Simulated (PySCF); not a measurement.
H3Ga (SMILES [GaH3]), singlet, geometry from GFN2-xTB (such geometries of metal compounds can be far from the true shape); HF/def2-SVP (PySCF).

A correct input:

Input for PySCF:
```python
from pyscf import gto, scf

mol = gto.M(
    atom='''
Ga    0.00000000   -0.00000000    0.00000000
H     0.66218224   -0.42756453    1.35383279
H    -0.30059287    1.51137788   -0.28202977
H    -0.36158937   -1.08381336   -1.07180302
''',
    basis='def2-svp',
    verbose=4,
)

mf = scf.RHF(mol)
mf.kernel()
mf.analyze()
```

It converges to -1924.71385 Eh.

Edit:
```diff
-H    -0.30059287    1.51137788   -0.28202977
+H    -0.13526679    0.68012005   -0.12691340
```

### Question
Predict the outcome of the edited job.

### Answer
Atom 3 was placed far too close to atom 1. The run ends without an error, but with the wrong result: -1923.72665 Eh against -1924.71385 Eh for the correct input (619.5 kcal/mol). Signs: nuclear repulsion 44.93 Eh in place of 32.00 Eh.

Edit:
```diff
 mf = scf.RHF(mol)
-mf.kernel()
-mf.analyze()
+mf.kernel
+print('E =', mf.e_tot)
```

### Question
What happens when this is run?

### Answer
mf.kernel was named but not called. No SCF is run; the script ends without an error and prints an energy of 0.

Edit:
```diff
 mf = scf.RHF(mol)
+mf.max_cycle = 2
 mf.kernel()
```

### Question
What does the program do after this edit?

### Answer
max_cycle is too small for the SCF. The run doesn't converge: `SCF not converged.`.

Edit:
```diff
     basis='def2-svp',
+    spin=2,
 )
-mf = scf.RHF(mol)
+mf = scf.UHF(mol)
 mf.kernel()
```

### Question
Predict the outcome of the edited job.

### Answer
The spin was typed as 2, another state of the same parity. The run ends without an error, but with the wrong result: -1924.52759 Eh against -1924.71385 Eh for the correct input (116.9 kcal/mol). Signs: electrons (alpha, beta) 18, 16 in place of 17, 17; <S^2> 2.07 in place of 0.00.
